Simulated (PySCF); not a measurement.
Members of one family of related compounds. Method: TDDFT CAM-B3LYP/def2-SVPD, vertical, gas phase, core orbitals frozen in the response in PySCF 2.14.0, density-fitted response routines. Geometries: GFN2-xTB; one conformer of each isolated species. Triplets are in the Tamm–Dancoff approximation. 'Strongest' means the level of largest summed f among the lowest 8 singlets; it needn't be the same kind of state in each.

Question: Rank by computed lowest singlet excitation energy, highest first.
A. `CC(=S)c1ccco1`
B. `FC(F)(F)Sc1ccco1`
C. `C=CC1=CC=CO1`
D. `FC(F)C1=CC=CO1`
E. `COC(=O)c1ccco1`
F. `c1ccoc1OC`
G. `O=S(=O)(O)c1ccco1`

Answer: D (6.08 eV), G (5.94 eV), F (5.70 eV), B (5.54 eV), E (5.35 eV), C (4.99 eV), A (2.29 eV).

```json
{"SMILES": "FC(F)c1ccco1", "S1 (eV)": "6.08", "f (strongest)": "0.37", "HOMO (eV)": "-8.48", "α (au)": "60.5", "LUMO (eV)": "0.53", "S1 mainly": "H→L (97%)"}
{"SMILES": "O=S(=O)(O)c1ccco1", "S1 (eV)": "5.94", "f (strongest)": "0.30", "HOMO (eV)": "-8.98", "α (au)": "76.7", "LUMO (eV)": "-0.13", "S1 mainly": "H→L (97%)"}
{"SMILES": "COc1ccco1", "S1 (eV)": "5.70", "f (strongest)": "0.20", "HOMO (eV)": "-7.15", "α (au)": "64.2", "LUMO (eV)": "1.34", "S1 mainly": "H→L (81%)"}
{"SMILES": "FC(F)(F)Sc1ccco1", "S1 (eV)": "5.54", "f (strongest)": "0.22", "HOMO (eV)": "-8.52", "α (au)": "82.1", "LUMO (eV)": "0.08", "S1 mainly": "H-1→L (47%)"}
{"SMILES": "COC(=O)c1ccco1", "S1 (eV)": "5.35", "f (strongest)": "0.40", "HOMO (eV)": "-8.37", "α (au)": "81.0", "LUMO (eV)": "-0.24", "S1 mainly": "H→L (97%)"}
{"SMILES": "C=Cc1ccco1", "S1 (eV)": "4.99", "f (strongest)": "0.47", "HOMO (eV)": "-7.33", "α (au)": "76.6", "LUMO (eV)": "0.15", "S1 mainly": "H→L (98%)"}
{"SMILES": "CC(=S)c1ccco1", "S1 (eV)": "2.29", "f (strongest)": "0.40", "HOMO (eV)": "-7.64", "α (au)": "101.7", "LUMO (eV)": "-1.51", "S1 mainly": "H→L (97%)"}
```

H and L stand for HOMO and LUMO.

Time and hardware: 7 timed runs behind this (TDDFT CAM-B3LYP/def2-SVPD; inputs of 12 to 15 atoms) took 23 to 85 s of wall time each (median 41 s), on one thread (processor not recorded).
